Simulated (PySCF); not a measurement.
Molecule: SMILES C1C(Br)CCCC1, C6H11Br.

Mapped SMILES: `[Br:1][CH:2]1[CH2:3][CH2:4][CH2:5][CH2:6][CH2:7]1`. Each H is labelled by its parent atom. Ha(C3), Ha(C4), Ha(C5), Ha(C6), Ha(C7) are cis to Br1 on the ring; Hb(C3), Hb(C4), Hb(C5), Hb(C6), Hb(C7) are trans to Br1 on the ring.

Geometry PBE0-D3(BJ)/def2-SVP throughout; GIAO in PySCF, gas phase, one conformer, non-relativistic; equivalent atoms averaged; functional PBE0.

For orientation, cc-pVDZ gives these shifts δ (against TMS at the same level): C2 63.0, C3/C7 36.9, C5 28.5, H(C2) 4.28, Ha(C5) 1.58, Hb(C4)/Hb(C6) 1.27, Ha(C4)/Ha(C6) 1.92, Hb(C3)/Hb(C7) 1.58, Hb(C5) 1.08 ppm.

A run gave: C2 58.8, C3/C7 35.9, C5 26.1, H(C2) 3.81, Ha(C5) 1.44, Hb(C4)/Hb(C6) 1.15, Ha(C4)/Ha(C6) 1.82, Hb(C3)/Hb(C7) 1.48, Hb(C5) 0.99 ppm (shifts δ (against TMS at the same level)).

Q: Which basis set was used in that run?
A. def2-SVP
B. pcSseg-1
C. pcSseg-0
D. aug-cc-pVDZ
E. def2-TZVP

A: C. H(C2) tells them apart best: pcSseg-0 gives 3.81, def2-TZVP gives 4.52, def2-SVP gives 4.13, aug-cc-pVDZ gives 4.63, pcSseg-1 gives 4.37 ppm.

Wall time of the runs with 18 atoms in the input: PBE0/pcSseg-0 NMR shielding, 14 s; PBE0/pcSseg-1 NMR shielding, 26 s; PBE0/cc-pVDZ NMR shielding, 28 s; PBE0/def2-SVP NMR shielding, 42 s; PBE0/aug-cc-pVDZ NMR shielding, 61 s; PBE0/def2-TZVP NMR shielding, 73 s. They ran on one thread (processor not recorded). Each time covers all that its run computed.
